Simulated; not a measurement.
C8H24N4Ti, SMILES C[N](C)[Ti]([N](C)C)([N](C)C)[N](C)C, multiplicity 1.

Coordinates come from a CAM-B3LYP-D3(BJ)/def2-SVP optimisation. The multiplicity is an assumed one; other spin states were not compared. The values are those of a single conformer.

All values below come from CAM-B3LYP-D3(BJ)/def2-SVP.

Each state was relaxed at this level (stationary points, no frequency check), unrestricted for open shells, gas phase, no zero-point terms. λ is the four-point inner reorganisation energy.

Computed ionisation, attachment and triplet energies that can be given, with their reorganisation energies:
```json
[
 {"quantity": "ionisation energy", "at the neutral's geometry (eV)": "7.28", "adiabatic (eV)": "6.65", "at the other state's geometry (eV)": "6.05", "relaxation of that state (meV)": "630", "relaxation of the neutral (meV)": "600", "λ (meV)": "1230"},
 {"quantity": "T1 energy", "at the neutral's geometry (eV)": "3.52", "adiabatic (eV)": "2.13", "at the other state's geometry (eV)": "0.60", "relaxation of that state (meV)": "1391", "relaxation of the neutral (meV)": "1528", "λ (meV)": "2919"}
]
```
